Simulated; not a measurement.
A nudged elastic band was laid between two geometries of CH6BN + H3N (13 atoms, charge 0, multiplicity 1).

Computed with an electronic-structure code, RKS B3LYP/6-31G*.

| Item | Value |
| --- | --- |
| movable images | 4 |
| climbing image | no |
| spring | 5.0 eV/Å² |
| optimiser | quadratic models (default) |
| start path | through a guess of the saddle point |
| force threshold | 0.03 eV/Å |
| iteration limit | 60 |
| end points | relaxed |

First end point:

```xyz
13
Properties=species:S:1:pos:R:3
B -0.024 -0.513 -0.272
H -0.077 -1.073 0.790
C 1.361 -0.182 -0.953
H 1.957 -1.097 -1.080
H 1.281 0.305 -1.933
H 1.959 0.472 -0.303
N -1.245 -0.165 -0.864
H -2.143 -0.385 -0.456
H -1.316 0.292 -1.765
N -0.466 2.594 1.407
H -0.850 1.937 0.727
H 0.440 2.881 1.038
H -0.263 2.041 2.240
```

Last end point:

```xyz
13
Properties=species:S:1:pos:R:3
B -0.102 0.607 -0.642
H -0.156 0.455 3.581
C 1.334 0.082 -1.089
H 1.361 -1.012 -1.186
H 1.611 0.491 -2.071
H 2.128 0.365 -0.388
N -1.273 0.024 -1.201
H -1.234 -0.751 -1.845
H -2.215 0.307 -0.974
N -0.206 1.668 0.304
H -1.076 2.108 0.571
H 0.607 2.145 0.662
H -0.164 0.619 2.855
```

Problem. What changes between the two ends?

Solution. Bonds broken: B1–H2, N10–H13. Bonds formed: B1–N10, H2–H13. CH6BN + H3N becomes CH7BN2 + H2.

Problem. Give the energies along the band, and the barrier.

Solution. It converged. The highest image is number 2 of 0 to 5, 0.42 eV above the first end and 1.01 eV above the last; the last end lies 0.59 eV below the first. No image climbed, so the highest image needn't sit at the top of the path. A band with more images between the same ends climbed to 1.75 eV, so this one has probably stepped over the top. The orbitals stay closed-shell, which can raise the energy where a bond breaks towards radicals; this wasn't checked here.

```csv
image,path coordinate (Å),energy (eV),B1–H2 (Å),N10–H13 (Å),B1–N10 (Å)
0,0.00,0.00,1.20,1.02,3.56
1,1.49,0.14,1.20,1.02,2.90
2,2.98,0.42,1.23,1.02,1.68
3,4.48,0.26,2.21,2.08,1.43
4,5.97,-0.57,3.50,2.67,1.43
5,7.46,-0.59,4.23,2.76,1.43
```

Problem. What is the geometry of the highest image?

Solution. 
```xyz
13
Properties=species:S:1:pos:R:3
B -0.112 0.180 0.129
H -0.079 -0.466 1.178
C 1.270 0.026 -0.699
H 1.320 -1.014 -1.053
H 1.367 0.660 -1.596
H 2.176 0.177 -0.090
N -1.450 0.015 -0.583
H -1.459 -0.907 -1.027
H -1.566 0.668 -1.362
N -0.189 1.724 0.782
H -1.151 2.069 0.739
H 0.445 2.426 0.399
H 0.042 1.551 1.760
```

The run took 100 s on 1 thread of Intel(R) Xeon(R) 6975P-C (Granite Rapids), on a shared host, peak memory 0.17 GiB.
